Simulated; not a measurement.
The numbers below are computed, except where a source is named.
All-electron atom: La in [Xe] 5d1 6s2 (the NIST ground configuration).

Code: a radial shooting solver on a logarithmic mesh with Libxc functionals. Model: Dirac Kohn-Sham, OLYP, spin-unpolarised, spherical densities, point nucleus; open shells are shared between the two j in proportion to 2j + 1.

Energy parts (hartree):
total: -8500.6566
kinetic: 9097.6942
electron-nucleus: -20680.7393
Hartree: 3289.5502
exchange-correlation: -207.1617

Orbitals (lengths in bohr, moments of r in powers of bohr; <r^-3> diverges for s and p1/2):
| orbital | occ. | eigenvalue (hartree) | <r^-3> | small-component weight |
|---|---|---|---|---|
| 1s1/2 | 2 | -1422.816 | - | 4.44e-02 |
| 2s1/2 | 2 | -226.5888 | - | 9.62e-03 |
| 2p1/2 | 2 | -213.7104 | - | 9.65e-03 |
| 2p3/2 | 4 | -198.5319 | 6681 | 9.09e-03 |
| 3s1/2 | 2 | -48.50118 | - | 2.93e-03 |
| 3p1/2 | 2 | -43.07504 | - | 2.87e-03 |
| 3p3/2 | 4 | -40.11307 | 1337 | 2.72e-03 |
| 3d3/2 | 4 | -30.62313 | 218.5 | 2.60e-03 |
| 3d5/2 | 6 | -29.98828 | 199.4 | 2.55e-03 |
| 4s1/2 | 2 | -9.80437 | - | 8.97e-04 |
| 4p1/2 | 2 | -7.80599 | - | 8.32e-04 |
| 4p3/2 | 4 | -7.17500 | 285.9 | 7.83e-04 |
| 4d3/2 | 4 | -3.89949 | 38.57 | 6.43e-04 |
| 4d5/2 | 6 | -3.78964 | 34.89 | 6.29e-04 |
| 5s1/2 | 2 | -1.43270 | - | 2.00e-04 |
| 5p1/2 | 2 | -0.88985 | - | 1.60e-04 |
| 5p3/2 | 4 | -0.79706 | 41.74 | 1.47e-04 |
| 5d3/2 | 0.4 | -0.11100 | 2.605 | 6.17e-05 |
| 5d5/2 | 0.6 | -0.10377 | 2.301 | 5.91e-05 |
| 6s1/2 | 2 | -0.12358 | - | 2.41e-05 |
| 6p1/2 | 0 | -0.04686 | - | 1.17e-05 |
| 6p3/2 | 0 | -0.04171 | 2.268 | 1.03e-05 |

The highest occupied level is 5d5/2 at -2.824 eV. The density falls to 0.001 e/bohr^3 at r = 5.47 bohr. Summed over all electrons, <r^2> = 96.61 bohr^2, which gives a Langevin (diamagnetic) susceptibility term of -76.5 x 10^-6 cm^3/mol. For comparison, the ionisation energy in NIST's Atomic Spectra Database is 5.577 eV (measured). In exact Kohn-Sham theory the highest level is minus the ionisation energy, but local and semilocal functionals leave it too shallow, through self-interaction and a potential that decays too fast; potentials with the right tail come closer.

Beside tabulated values, note that spin-unpolarised runs miss the spin-polarisation part of the exchange energy of open shells.

Timing: the calculation behind this took 0.14 s on one thread (processor not recorded).
